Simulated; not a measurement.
The platinum ion Pt4+, 74 electrons, occupied as [Kr] 4d10 4f14 5p6 5d6 5f2 (not the ground configuration).

Calculated with a radial shooting solver on a logarithmic mesh with Libxc functionals: Dirac Kohn-Sham, LDA (Slater exchange, VWN5 correlation), spin-unpolarised, spherical densities, finite nucleus; open shells fill j = l - 1/2 first; Fermi nuclear charge, rms radius 5.427 fm.

Energy parts (Ry):
| part | energy |
|---|---|
| total | -36836.8062 |
| kinetic | 42103.6233 |
| electron-nucleus | -92234.2368 |
| Hartree | 13981.4584 |
| exchange-correlation | -687.6511 |

Orbitals (lengths in bohr, moments of r in powers of bohr; <r^-3> diverges for s and p1/2):
| orbital | occ. | eigenvalue (Ry) | <r^-3> | <r^4> |
|---|---|---|---|---|
| 1s1/2 | 2 | -5753.843 | - | 4.533e-07 |
| 2s1/2 | 2 | -1014.681 | - | 0.00006635 |
| 2p1/2 | 2 | -973.3721 | - | 0.00003948 |
| 2p3/2 | 4 | -846.4275 | 19600 | 0.00006037 |
| 3s1/2 | 2 | -242.3905 | - | 0.002422 |
| 3p1/2 | 2 | -223.7275 | - | 0.002114 |
| 3p3/2 | 4 | -195.8261 | 4531 | 0.002892 |
| 3d3/2 | 4 | -164.5114 | 790.5 | 0.001926 |
| 3d5/2 | 6 | -158.4909 | 659.1 | 0.002117 |
| 4s1/2 | 2 | -56.22844 | - | 0.05492 |
| 4p1/2 | 2 | -48.29638 | - | 0.05877 |
| 4p3/2 | 4 | -41.62984 | 1084 | 0.07989 |
| 4d3/2 | 4 | -28.57555 | 169.1 | 0.09631 |
| 4d5/2 | 6 | -27.33366 | 137.8 | 0.1057 |
| 4f5/2 | 6 | -10.61125 | 28.30 | 0.1957 |
| 4f7/2 | 8 | -10.35387 | 26.92 | 0.2066 |
| 5p1/2 | 2 | -9.82670 | - | 1.822 |
| 5p3/2 | 4 | -8.59713 | 199.2 | 2.509 |
| 5d3/2 | 4 | -4.86026 | 21.98 | 6.133 |
| 5d5/2 | 2 | -4.70133 | 17.78 | 6.757 |
| 5f5/2 | 2 | -1.67964 | 0.9884 | 96.34 |
| 5f7/2 | 0 | -1.67119 | 0.9499 | 98.91 |

The highest occupied level is 5f5/2 at -22.853 eV. Summed over all electrons, <r^2> = 44.18 bohr^2, which gives a Langevin (diamagnetic) susceptibility term of -35 x 10^-6 cm^3/mol. The density falls to 0.001 e/bohr^3 at r = 4.12 bohr. The electron density at the nucleus is 1.963e+06 e/bohr^3.

Run on one thread of a shared host, so times are rough (Arm Neoverse N1): 0.22 s of CPU time, 0.22 s wall, 15 iterations on 2189 mesh points.
